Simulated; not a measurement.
Consider the ligand exchange at a Ge–C bond: `[CH3][GeH]1[CH2][O]1` + `C=N` → `C=[N][GeH]1[CH2][O]1` + CH₄.

Computed with an electronic-structure code on PBE0-D4/def2-TZVP structures; ΔE is electronic, products minus reactants. CBS: MP2 limit from def2 TZ/QZ plus the TZ coupled-cluster correction, frozen cores. This one scheme is used for every species. Functionals use def2-TZVPP. B3LYP here is the variant with VWN-RPA as its local correlation; programs differ in this. For Ge outer-core shells are correlated without core-valence functions, which leaves a few kJ/mol of doubt a bond. Scalar relativity is left out up to krypton. Each species was taken in one conformer, which may not be the lowest.

`[CH3][GeH]1[CH2][O]1`:

Z-matrix (Å, degrees):
```
C
Ge 1 1.936
H 1 1.091 2 109.9
H 1 1.090 2 108.9 3 119.5
H 1 1.091 2 110.7 3 -120.3
C 2 1.898 1 122.5 3 -125.3
O 2 1.832 1 112.6 3 -75.3
H 2 1.531 1 117.3 3 56.0
H 6 1.090 2 120.1 1 -164.1
H 6 1.091 2 119.6 1 -15.2
```

`C=N`:

Z-matrix (Å, degrees):
```
C
N 1 1.261
H 1 1.096 2 124.9
H 1 1.092 2 118.8 3 -180.0
H 2 1.021 1 111.0 3 -0.0
```

`C=[N][GeH]1[CH2][O]1`:

```xyz
10

C    -0.260    0.684   -1.862
N     0.848    0.594   -1.263
Ge    0.840    0.280    0.553
C    -0.220   -1.091    1.322
O    -0.841    0.199    1.276
H    -0.266    0.854   -2.944
H    -1.243    0.608   -1.376
H     1.812    1.176    1.307
H    -0.662   -1.839    0.662
H    -0.008   -1.465    2.324
```

CH₄:

```xyz
5

C     0.000    0.000    0.000
H    -0.914    0.035   -0.592
H     0.836    0.361   -0.599
H     0.192   -1.027    0.311
H    -0.114    0.631    0.881
```

Q: Is it downhill or uphill in electronic energy at CCSD(T)/CBS, and by how much? (An estimate is asked.)

A: the program gave: Downhill: ΔE = -16.2 kJ/mol.

Q: What do these levels give: PBE-D4, PBE0-D4, ωB97M-V, B2PLYP, PBE0, B3LYP, HF/def2-TZVPP, MP2/def2-TZVPP, SCS-MP2/def2-TZVPP, HF/def2-QZVPP, SCS-MP2/def2-QZVPP, CCSD/CBS(def2)? (An estimate is asked.)

A: Computed: PBE-D4 -19.5, PBE0-D4 -16.4, ωB97M-V -17.0, B2PLYP -20.4, PBE0 -14.4, B3LYP -18.7, HF/def2-TZVPP -19.3, MP2/def2-TZVPP -19.9, SCS-MP2/def2-TZVPP -19.8, HF/def2-QZVPP -19.4, SCS-MP2/def2-QZVPP -19.2, CCSD/CBS(def2) -14.1 kJ/mol.

Largest T1 diagnostic among the species: 0.015.

The D4 term adds −3.7 kJ/mol with B3LYP and −2.0 kJ/mol with PBE0; it sums over pairs of atoms, weighted by their polarisabilities, and B3LYP, whose exchange is more repulsive, gets the larger term.

Wall times of runs on species here (5 to 10 atoms): PBE0-D4/def2-TZVPP single point (4 runs), 0.25 to 2.3 s each on 2 to 4 threads; B97M-V/def2-TZVPP single point (3 runs), 1 to 8 s each on 2 to 4 threads; wB97M-V/def2-TZVPP single point (4 runs), 0.9 to 9 s each on 2 to 4 threads; CCSD(T)/def2-QZVPP single point (2 runs), 4.8 to 21 s each on 2 threads; MP2/def2-QZVPP single point (2 runs), 18 s each on 4 threads; CCSD(T)/def2-TZVPP single point (4 runs), 0.55 s to 2 min each on 2 to 4 threads. They ran on Arm Neoverse V2 or Intel Xeon Platinum 8488C (where recorded). Some hosts were shared, so the times are rough. The program was a development build.
